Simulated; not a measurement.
Consider the ligand exchange at a B–C bond: `S=C=CBBr` + H–F → `FBBr` + `C=C=S`.

Computed with an electronic-structure code on PBE0-D4/def2-TZVP structures; ΔE is electronic, products minus reactants. CCSD(T)/CBS adds triple-zeta CCSD(T) − MP2 to the extrapolated MP2 energy (def2 sets, frozen cores). This one scheme is used for every species. Functionals use def2-TZVPP. B3LYP here is the variant with VWN-RPA as its local correlation; programs differ in this. HSE06 is defined as in plane-wave codes. For Br outer-core shells are correlated without core-valence functions, which leaves a few kJ/mol of doubt a bond. Scalar relativity is left out up to krypton. One conformer a species, not always the lowest.

```
             level  ΔE (kcal/mol)  difference from CCSD(T)/CBS
         r2SCAN-D4          -17.4                         -0.7
           PBE0-D4          -16.1                          0.6
          B3LYP-D4          -18.1                         -1.4
          BHLYP-D4          -19.3                         -2.6
      CAM-B3LYP-D4          -20.2                         -3.5
           ωB97X-V          -19.5                         -2.8
             B3LYP          -20.0                         -3.3
           r2SCANh          -17.8                         -1.1
             HSE06          -17.0                         -0.3
             BHLYP          -20.9                         -4.2
           LC-ωPBE          -19.8                         -3.1
     CCSD/def2-SVP          -22.8                         -6.1
   CCSD/def2-TZVPP          -18.7                         -2.0
CCSD(T)/def2-TZVPP          -17.3                         -0.6
     HF/def2-QZVPP          -23.7                         -7.0
    MP2/def2-QZVPP          -13.9                          2.8
       CCSD(T)/CBS          -16.7                            0
```

Largest T1 diagnostic among the species: 0.017.

At CCSD(T), def2-SVP lies −5.1 kcal/mol from the extrapolated value and def2-TZVPP −0.7 kcal/mol. In def2-TZVPP, CCSD(T) changes the Hartree–Fock value by +6.3 kcal/mol (the triples alone add +1.4 kcal/mol) and MP2 changes it by +9.3 kcal/mol. From BLYP to BHLYP (50 % exact exchange), in def2-TZVPP and without D4, ΔE moves by −1.0 kcal/mol.

CCSD(T)/CBS has its own doubt, a few kJ/mol and more with outer-core shells, so smaller differences from it don't rank the levels.

Wall-clock times of runs on species here (2 to 7 atoms): CAM-B3LYP-D4/def2-TZVPP single point (4 runs), 0.2 to 3.1 s each; CCSD(T)/def2-SVP single point (4 runs), 0.15 to 4.5 s each; B3LYP-D4/def2-TZVPP single point (4 runs), 0.25 to 4 s each; wB97X-V/def2-TZVPP single point (4 runs), 0.4 to 8.1 s each; CCSD(T)/def2-TZVPP single point (4 runs), 0.25 to 89 s each; PBE0-D4/def2-TZVP vibrational analysis (4 runs), 1.2 s to 1.7 min each. They ran on 2 to 4 threads of Arm Neoverse V1 (where recorded). Some hosts were shared, so the times are rough. The program was a development build.
